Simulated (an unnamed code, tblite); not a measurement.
Removing an electron: Al(SMe2)Me3 (C₅H₁₅AlS). Total charge 0; singlet. Geometry: PBE-D4/def2-SVP. The unnamed code, gas phase; energy differences of separate SCF runs; the oxidised species was run as a doublet alone.

```
atom   x (Å)   y (Å)   z (Å)
 Al1  -0.030   0.008  -1.083
  S2   0.136   1.041   1.218
  C3   1.477   0.077   1.982
  C4  -1.316   0.335   2.057
  H5   1.310  -1.007   1.833
  H6   1.553   0.321   3.059
  H7   2.410   0.376   1.469
  H8  -1.374  -0.757   1.885
  H9  -1.274   0.561   3.140
 H10  -2.203   0.823   1.612
 C11   0.028  -1.937  -0.638
 H12  -0.170  -2.528  -1.562
 H13  -0.743  -2.266   0.095
 H14   1.016  -2.283  -0.263
 C15   1.613   0.807  -1.871
 H16   1.734   0.473  -2.926
 H17   2.547   0.508  -1.347
 H18   1.585   1.918  -1.896
 C19  -1.797   0.768  -1.593
 H20  -2.026   0.517  -2.653
 H21  -1.832   1.877  -1.524
 H22  -2.644   0.367  -0.994
```

The xTB rows come from tblite.

| level | −HOMO (eV) | vertical IE (eV) | −LUMO (eV) | HOMO–LUMO gap (eV) |
| --- | --- | --- | --- | --- |
| GFN1-xTB | 10.41 | 13.05 | 6.34 | 4.07 |
| GFN2-xTB | 9.26 | 11.95 | 5.94 | 3.32 |

Question: Estimate the rows for PBE0-D4/def2-TZVP, CAM-B3LYP-D4/def2-TZVP.

Answer: 
```csv
level,−HOMO (eV),vertical IE (eV),−LUMO (eV),HOMO–LUMO gap (eV)
PBE0-D4/def2-TZVP,6.92,8.74,-0.06,6.98
CAM-B3LYP-D4/def2-TZVP,8.31,8.99,-1.10,9.42
```

Relaxing the oxidised species (PBE-D4/def2-SVP) changes its energy by -0.81 eV at PBE0-D4/def2-TZVP, so the adiabatic ionisation energy to this nearest minimum is 7.93 eV.  Run but left out: PBE-D4/def2-TZVP (charge +1 doublet: an occupied level 0.11 eV above an empty one).  Raw xTB energy differences between charge states are shifted by several eV; the methods need an empirical correction for them.

Wall-clock times with 22 atoms in the input: PBE0-D4/def2-TZVP single point in the unnamed code (3 runs), 2 to 8.1 s each on one NVIDIA H100 GPU, with 2 threads; CAM-B3LYP-D4/def2-TZVP single point in the unnamed code (2 runs), 6 to 11 s each on one NVIDIA H100 GPU, with 2 threads. They ran on 2 threads of AMD EPYC 7R13, plus one NVIDIA H100 GPU. The hosts and some GPUs were shared, and the unnamed code was a development build.
